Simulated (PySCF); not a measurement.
Spectrum to structure. Theory: TDDFT CAM-B3LYP/def2-SVPD, vertical, gas phase, core orbitals frozen in the response in PySCF. Geometries: PBE0-D3(BJ)/def2-SVP, one conformer each. The highest level found (8.59 eV, f 0.015 so far) is left out, since the window may have cut off a degenerate partner.

```csv
state,E (eV),λ (nm),f
S1,4.90,253.0,0.0004
S2,5.38,230.6,0.0001
S3,7.13,174.0,0.035
S4,7.40,167.5,0.0021
S5,7.55,164.3,0.0004
S6,7.69,161.2,0.071
S7,7.93,156.4,0.074
S8,7.93,156.3,0.046
S9,8.02,154.6,0.017
S10,8.06,153.9,0.079
S11,8.36,148.4,0.100
S12,8.36,148.3,0.276
S13,8.45,146.7,0.0055
S14,8.51,145.7,0.020
```

Triplets computed (Tamm–Dancoff): 4.58, 4.90, 6.66, 7.16 eV.

Orbital energies (eV): HOMO-3 -10.87, HOMO-2 -10.74, HOMO-1 -9.54, HOMO -8.85, LUMO -0.42, LUMO+1 0.99, LUMO+2 1.63.

**Question.** Which candidate is it?
A. `[H][Si]([H])(C#C)C#C`
B. `CC(C)[CH2][AlH2]`
C. `[SiH3]CC[SiH3]`
D. `S=c1sccs1`

**Answer.** B. Its S1 lies at 4.90 eV; the nearest of the others has S1 at 5.94 eV. S1 is HOMO→LUMO (97%). Löwdin shares by element: HOMO carbon 48% or more, aluminium 22%, hydrogen 6% or more (atoms not listed hold the other 24%); LUMO aluminium 55%, hydrogen 19% or more, carbon 8% or more (atoms not listed hold the other 18%). At the same level the other candidates give, for their lowest levels:
- `S=c1sccs1`: 2.96 eV (f 0.000); 3.89 eV (f 0.183); 4.66 eV (f 0.001); 4.99 eV (f 0.025); 5.40 eV (f 0.006); T1 2.39 eV; HOMO -7.59, LUMO -1.05 eV
- `[SiH3]CC[SiH3]`: 7.31 eV (f 0.000); 8.12 eV (f 0.000); 8.14 eV (f 0.137); 8.40 eV (f 0.346); 8.52 eV (f 0.011); T1 7.00 eV; HOMO -9.35, LUMO 0.93 eV
- `[H][Si]([H])(C#C)C#C`: 5.94 eV (f 0.000); 5.94 eV (f 0.000); 6.16 eV (f 0.000); 6.18 eV (f 0.002); 6.23 eV (f 0.003); T1 4.88 eV; HOMO -9.55, LUMO 0.63 eV

Orbitals of the list HOMO-3 to LUMO+2 that lie within 0.01 eV of each other are written together with a slash and their weights summed (≥ marks a lower bound); for degenerate orbitals outside that list single weights are arbitrary.

Run times: 4 timed runs behind this (TDDFT CAM-B3LYP/def2-SVPD; inputs of 8 to 16 atoms) took 22 to 55 s of wall time each, on one thread of various AMD EPYC, Arm Neoverse and Intel Xeon processors (where recorded). Some hosts were shared with other jobs.
